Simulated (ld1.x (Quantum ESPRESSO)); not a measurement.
**PBE TM dataset for Sn (Z = 50), scalar-relativistic all-electron reference.**

```
Element                 : Sn
Generator               : ld1.x (Quantum ESPRESSO) 7.5
Type                    : norm-conserving Troullier–Martins (Kleinman–Bylander form)
Functional              : PBE
Relativity              : scalar-relativistic
Frozen core             : [Ar] 3d10
Valence charge          : 22
Reference configuration : 4s2 4p6 4d10 5s1 5p3
Partial waves           : 4p (bound): rc 1.40 bohr; 4d (bound): rc 0.35 bohr; 4s (bound): rc 1.00 bohr
Local potential         : the s channel
Core correction         : Bessel-smoothed model core, default radius (core density twice the valence density)
```

Occupied shells without a wave of their own: 5p, 5s. They enter only through the test configuration that unscreens the potential, and ld1.x also counts them in the model core charge.

All-electron outer shells of the reference configuration (PBE, scalar-relativistic, ld1.x):

```
shell  level (eV)  outermost node (bohr)  outermost maximum (bohr)
   3p     -700.35                   0.14                      0.30
   3d     -474.96                      –                      0.25
   4s     -135.48                   0.40                      0.74
   4p      -91.24                   0.41                      0.79
   4d      -27.32                   0.39                      0.88
   5s      -11.41                   0.98                      1.99
   5p       -4.32                   1.09                      2.52
```

(1) Is a potential produced?

## Answers

(1) No. ld1.x (Quantum ESPRESSO) 7.5 stopped with "run_pseudo: Errors in PS-KS equation": the pseudo-atom solver did not find the valence states with the expected number of nodes, which is the usual sign of a ghost state. The 4d radius of 0.35 bohr lies inside the outermost node of the all-electron wave at 0.39 bohr. Before that it printed "Warning: n=3, l=2 expected 0 nodes, found 1".

Time and hardware: the calculation behind this lasted 0.58 s of wall time on one thread (processor not recorded).
